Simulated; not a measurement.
Results of a calculation; reference values are marked as such.
Nd4+, 56 electrons, occupied as [Xe] 4f2 (the NIST ground configuration). Level of theory: scalar-relativistic Kohn-Sham, LDA (Slater exchange, Perdew-Wang correlation), spin-polarised, spherical densities, point nucleus; open shells are filled with parallel spins first (spin-orbit coupling, left out, can overturn this in heavy ions) (a radial shooting solver on a logarithmic mesh with Libxc functionals).

Unscreened Slater integrals over Kohn-Sham orbitals (eV). They are taken over the spin-up orbitals.

\begin{tabular}{lr}
integral & value \\ \hline
F0(4f,4f) & 27.975 \\
F2(4f,4f) & 13.409 \\
F4(4f,4f) & 8.4338 \\
F6(4f,4f) & 6.0730 \\
F0(4f,5p) & 18.486 \\
F2(4f,5p) & 6.6957 \\
G2(4f,5p) & 3.4271 \\
G4(4f,5p) & 2.6984 \\
F0(4f,5s) & 20.300 \\
G3(4f,5s) & 3.9298 \\
F0(4f,4d) & 30.986 \\
F2(4f,4d) & 14.935 \\
F4(4f,4d) & 9.5502 \\
G1(4f,4d) & 17.647 \\
G3(4f,4d) & 11.079 \\
G5(4f,4d) & 7.8332 \\
F0(5p,5p) & 15.548 \\
F2(5p,5p) & 8.4352 \\
F0(5p,5s) & 16.433 \\
G1(5p,5s) & 11.101 \\
F0(5p,4d) & 19.292 \\
F2(5p,4d) & 5.7218 \\
G1(5p,4d) & 1.6364 \\
G3(5p,4d) & 1.6058 \\
F0(5s,5s) & 17.548 \\
F0(5s,4d) & 21.363 \\
G2(5s,4d) & 2.3814 \\
F0(4d,4d) & 35.108 \\
F2(4d,4d) & 17.868 \\
F4(4d,4d) & 11.960 \\
\end{tabular}

Derived for the open shells (J is the average intra-shell exchange parameter used in DFT+U). 4f: F4/F2 = 0.629, F6/F2 = 0.453, J = (286 F2 + 195 F4 + 250 F6)/6435 = 1.087 eV.

Cost: the calculation behind this took 0.3 s (wall time) on one thread (processor not recorded).
